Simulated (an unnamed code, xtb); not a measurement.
One start relaxed at several levels (xtb for GFN2-xTB, else the unnamed code in def2-TZVP with def2 ECPs; no orbitals frozen; the unnamed code runs restricted): BaH2, start shape: linear.

```xyz
3

Ba     0.0000     0.0000     0.0000
H      0.7429     1.5748     1.6576
H     -0.7429    -1.5748    -1.6576
```
Charge 0, spin multiplicity 1.

The start has about D∞h symmetry, which a relaxation tends to keep; saddle points are then followed down their imaginary modes, and whether a run stops on one can hang on numerical noise. Bonds are judged by distance (1.2 times the sum of covalent radii, 1.32 for bridging hydrogen, 1.5 where pieces are held stiffly; atoms across a flat four-ring of two O, N, S or halogen bridges, and doubly bridged s-block atoms, are not joined).

```tsv
level	first stationary point	lowering from it (kcal/mol)	final structure	point group	Ba–H bonds (Å)	lowest mode (cm⁻¹)	rough cost (core-s, shared machine)
GFN2-xTB	saddle of order 2, 393i, 393i cm⁻¹	8.4	same bonds, bent, 110°	C2v	2.007	496	-
HF	saddle of order 2, 278i, 278i cm⁻¹	4.8	same bonds, bent, 121°	C2v	2.341	349	5
MP2	saddle of order 2, 338i, 338i cm⁻¹	7.0	same bonds, bent, 117°	C2v	2.273	362	9
CCSD(T)	___	___	___	C2v	___	___	50
```

### Question
Estimate the withheld CCSD(T) entries.

### Answer

- CCSD(T), first stationary point: saddle of order 2, 339i, 339i cm⁻¹
- CCSD(T), lowering from it (kcal/mol): 7.3
- CCSD(T), final structure: same bonds, bent, 116°
- CCSD(T), Ba–H bonds (Å): 2.277
- CCSD(T), lowest mode (cm⁻¹): 356

CCSD(T): Frozen orbitals beyond the core potentials: 0.
